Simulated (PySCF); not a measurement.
O4Os, singlet, at a GFN2-xTB geometry (such geometries of metal compounds can be far from the true shape) (core potentials on Os), with bond 2-1 at 1.8 times its length.

The PySCF input:
```python
from pyscf import gto, scf, dft

mol = gto.M(
    atom='''
Os    0.00000000   -0.00000000    0.00000000
O     2.00302956    1.18504085   -1.75575177
O     0.73850384   -0.82037554    1.18523383
O    -0.93629128   -1.00940387   -0.85302150
O    -0.91500677    1.17142338    0.64320532
''',
    basis='def2-svp',
    ecp={'Os': 'def2-svp'},
    verbose=4,
)

mf = dft.RKS(mol)
mf.xc = 'pbe0'
mf.kernel()
mo_i, mo_e, stable_i, stable_e = mf.stability(internal=True, external=True, return_status=True, nroots=6, tol=1e-6)
print('internally stable:', stable_i, ' externally stable:', stable_e)
if not stable_e:
    umf = mf.to_uhf() if not hasattr(mf, 'xc') else mf.to_uks()
    umf.scf_summary = {}
    umf.kernel(umf.make_rdm1(mo_e, umf.mo_occ))
```

**Question.** What does the first, restricted SCF of this run give for the nuclear repulsion energy, number of basis functions, Mulliken (on the basis functions themselves) charges in atom order, HOMO-LUMO gap?

**Answer.** 
```
Property                                                                                                       Value
------------------------------------------------------------------  ------------------------------------------------
nuclear repulsion energy                                                                                 214.0090 Eh
number of basis functions                                                                                         88
Mulliken (on the basis functions themselves) charges in atom order  Os1 1.08, O2 -0.26, O3 -0.27, O4 -0.27, O5 -0.27
HOMO-LUMO gap                                                                                                2.79 eV
```
These charges and this gap belong to the restricted solution, which is externally unstable at this stretched bond. The unrestricted SCF that follows ends lower, at -390.7934 Eh against -390.7456 Eh, in a broken-symmetry state with <S²> = 1.01 and a gap of 3.62 eV.

**Question.** Roughly what does it cost on one core?

**Answer.** around 90 core-seconds (rough).
